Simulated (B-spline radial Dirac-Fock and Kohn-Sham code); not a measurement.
**Scattering functions of Ac²⁰⁺**

System: actinium as Ac²⁰⁺ in the configuration [Xe] 4f14 5d1.

Method: Dirac-Fock orbitals of the configuration average with a finite nucleus. Computed with a B-spline atomic structure program. f₀ is the Fourier transform of the spherical electron density, S the Waller-Hartree incoherent function, and s = sin θ/λ. The electron scattering factor follows from the Mott-Bethe formula f_e = 0.023934 Å⁻¹·(Z − f₀)/s².

| s (Å⁻¹) | f₀ | S | f_e (Å) |
| --- | --- | --- | --- |
| 0 | 69.000 | 0.000 | – |
| 0.1 | 68.196 | 0.695 | 49.793 |
| 0.11 | 68.029 | 0.836 | 41.481 |
| 0.13 | 67.652 | 1.154 | 30.233 |
| 0.16 | 66.979 | 1.712 | 20.588 |
| 0.18 | 66.463 | 2.132 | 16.648 |
| 0.22 | 65.281 | 3.069 | 11.729 |
| 0.25 | 64.275 | 3.840 | 9.468 |
| 0.3 | 62.407 | 5.219 | 7.072 |
| 0.35 | 60.346 | 6.669 | 5.598 |
| 0.41 | 57.696 | 8.447 | 4.457 |
| 0.49 | 54.010 | 10.816 | 3.488 |
| 0.57 | 50.316 | 13.140 | 2.850 |
| 0.68 | 45.466 | 16.222 | 2.253 |
| 0.79 | 41.057 | 19.125 | 1.839 |
| 0.94 | 35.852 | 22.694 | 1.440 |
| 1.1 | 31.235 | 25.986 | 1.143 |
| 1.3 | 26.549 | 29.554 | 0.884 |
| 1.53 | 22.348 | 33.217 | 0.681 |
| 1.8 | 18.764 | 37.121 | 0.519 |
| 2.11 | 16.041 | 41.160 | 0.392 |
| 2.49 | 13.904 | 45.424 | 0.290 |
| 2.93 | 12.051 | 49.315 | 0.215 |

f₀ starts at the number of electrons, 69, and has fallen to half at s ≈ 0.99 Å⁻¹. The sum of ⟨r²⟩ over the electrons is 11.05 bohr². For an ion f_e diverges as s goes to zero, because of the net charge.
